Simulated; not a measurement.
Fe16+, configuration 1s1.5 2s2 2p6 3s0.5 (fractional occupations, a model configuration).

All-electron calculation, scalar-relativistic Kohn-Sham, B86b exchange with PBE correlation, spin-polarised, spherical densities, point nucleus; open shells are filled with parallel spins first. Program: a radial shooting solver on a logarithmic mesh with Libxc functionals.

Energy parts (hartree):
part                       energy
total                 -1018.25000
kinetic                1031.16085
electron-nucleus      -2228.07937
Hartree                 215.60306
exchange-correlation    -36.93455

Orbitals (lengths in bohr, moments of r in powers of bohr; <r^-3> diverges for s and p1/2; r(90%) holds 90 % of the orbital's charge):
| orbital | occ. | eigenvalue (hartree) | <r^-3> | r(90%) |
|---|---|---|---|---|
| 1s up | 1 | -283.7649 | - | 0.103 |
| 1s down | 0.5 | -282.2129 | - | 0.104 |
| 2s up | 1 | -50.46736 | - | 0.399 |
| 2s down | 1 | -50.34822 | - | 0.400 |
| 2p up | 3 | -46.41591 | 528.0 | 0.368 |
| 2p down | 3 | -46.31313 | 523.5 | 0.368 |
| 3s up | 0.5 | -19.02301 | - | 0.947 |
| 3s down | 0 | -18.82622 | - | 0.945 |

The highest occupied level is 3s up at -517.64 eV. Spin moment in Bohr magnetons: 1.

Timing: the run behind this took 0.09 s of wall time on one thread (processor not recorded).
